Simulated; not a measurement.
Ne2+, configuration [He] 2s2 2p4 (the NIST ground configuration). Method: Dirac Kohn-Sham, PBE, spin-unpolarised, spherical densities, point nucleus; open shells fill j = l - 1/2 first; computed with a radial shooting solver on a logarithmic mesh with Libxc functionals.

Unscreened Slater integrals over Kohn-Sham orbitals (eV). Large and small components are both included.

integral          value
F0(2p3/2,2p3/2)  30.874
F2(2p3/2,2p3/2)  14.085
F0(2p3/2,2p1/2)  30.906
G2(2p3/2,2p1/2)  14.090
F0(2p3/2,2s1/2)  30.177
G1(2p3/2,2s1/2)  18.229
F0(2p3/2,1s1/2)  43.843
G1(2p3/2,1s1/2)  5.3635
F0(2p1/2,2p1/2)  30.938
F0(2p1/2,2s1/2)  30.205
G1(2p1/2,2s1/2)  18.233
F0(2p1/2,1s1/2)  43.945
G1(2p1/2,1s1/2)  5.3850
F0(2s1/2,2s1/2)  29.798
F0(2s1/2,1s1/2)  42.199
G0(2s1/2,1s1/2)  3.2763
F0(1s1/2,1s1/2)  162.39

Timing: the run behind this took 0.05 s of wall time on one thread (processor not recorded).
